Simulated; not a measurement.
Excited configurations of the plutonium ion Pu3+: one electron is placed in a higher orbital outside [Rn] 5f4. The ground configuration is [Rn] 5f5. Method: Dirac Kohn-Sham, PBE, spin-unpolarised, spherical densities, finite nucleus; open shells are shared between the two j in proportion to 2j + 1; Fermi nuclear charge, rms radius 5.8948 fm; computed with a radial shooting solver on a logarithmic mesh with Libxc functionals. Excitation = E - E(ground); binding = E(ion) - E, where the ion is the core of charge +4; n* = 4/sqrt(2 binding) in atomic units, and the quantum defect is n - n*. Eigenvalue and <r> are those of j = l + 1/2.

outer orbital  excitation (eV)  binding (eV)     n*  quantum defect  eigenvalue (eV)  <r> (bohr)
6d                       6.571        28.778  2.750           3.250          -23.787       2.434
7s                       7.462        27.887  2.794           4.206          -24.408       3.097
7p                      13.871        21.478  3.184           3.816          -18.029       3.889
7d                      20.772        14.577  3.864           3.136          -12.659       5.145
7f                      26.382         8.967  4.927           2.073           -7.789       7.859

Estimate the row for 6f.

Answer. excitation (eV) 21.733; binding (eV) 13.616; n* 3.999; quantum defect 2.001; eigenvalue (eV) -11.380; <r> (bohr) 4.575. The Delta-SCF ionisation energy is 35.349 eV (NIST Atomic Spectra Database: 35.0 eV, semi-empirical). Self-interaction in the functional shifts the binding energies and quantum defects, so they are the method's values and not measured ones. Spin polarisation and multiplet splitting are left out, so open shells lie too high by an amount that depends on their filling. Sharing an open shell by 2j + 1 raises it above the true ground level by a part of the spin-orbit splitting, which enters the differences from NIST.

Beside tabulated values, note that spin-unpolarised runs miss the spin-polarisation part of the exchange energy of open shells.

Cost: 8 timed runs behind this needed 0.23 to 0.28 s of wall time each (median 0.26 s), on one thread (processor not recorded).
